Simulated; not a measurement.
All-electron atom: Lr in [Rn] 5f13.5 7s2 7p1.5 (fractional occupations, a model configuration).

Method: scalar-relativistic Kohn-Sham, BLYP, spin-unpolarised, spherical densities, finite nucleus; Fermi nuclear charge, rms radius 5.95 fm (estimated from 0.836 A^(1/3) + 0.57 fm); computed with a radial shooting solver on a logarithmic mesh with Libxc functionals.

Energy parts (hartree):
total: -37493.1539
kinetic: 46607.5581
electron-nucleus: -97208.3381
Hartree: 13690.6474
exchange-correlation: -583.0214

Orbitals (lengths in bohr, moments of r in powers of bohr; <r^-3> diverges for s and p1/2; r(max) is where P^2 peaks):
\begin{tabular}{lrrrr}
orbital & occ. & eigenvalue (hartree) & r(max) & <r^-3> \\ \hline
1s & 2 & -5650.808 & 0.006493 & - \\
2s & 2 & -1105.915 & 0.04015 & - \\
2p & 6 & -876.0976 & 0.03566 & 78130 \\
3s & 2 & -289.1040 & 0.1147 & - \\
3p & 6 & -226.8803 & 0.1206 & 19830 \\
3d & 10 & -182.1056 & 0.09920 & 1956 \\
4s & 2 & -78.46569 & 0.2543 & - \\
4p & 6 & -58.24367 & 0.2777 & 5529 \\
4d & 10 & -41.17965 & 0.2801 & 507.7 \\
4f & 14 & -24.25919 & 0.2384 & 117.9 \\
5s & 2 & -18.55180 & 0.5141 & - \\
5p & 6 & -11.99967 & 0.5787 & 1467 \\
5d & 10 & -6.06545 & 0.6426 & 114.2 \\
5f & 13.5 & -0.67076 & 0.7604 & 15.07 \\
6s & 2 & -2.82312 & 1.068 & - \\
6p & 6 & -1.29765 & 1.307 & 224.8 \\
7s & 2 & -0.27725 & 2.721 & - \\
7p & 1.5 & -0.08111 & 4.005 & 15.43 \\
\end{tabular}

The highest occupied level is 7p at -2.207 eV. The electron density at the nucleus is 1.783e+07 e/bohr^3 (large components only). The density falls to 0.001 e/bohr^3 at r = 5.42 bohr.

Cost: the run behind this needed 0.23 s (wall time) on one thread (processor not recorded).
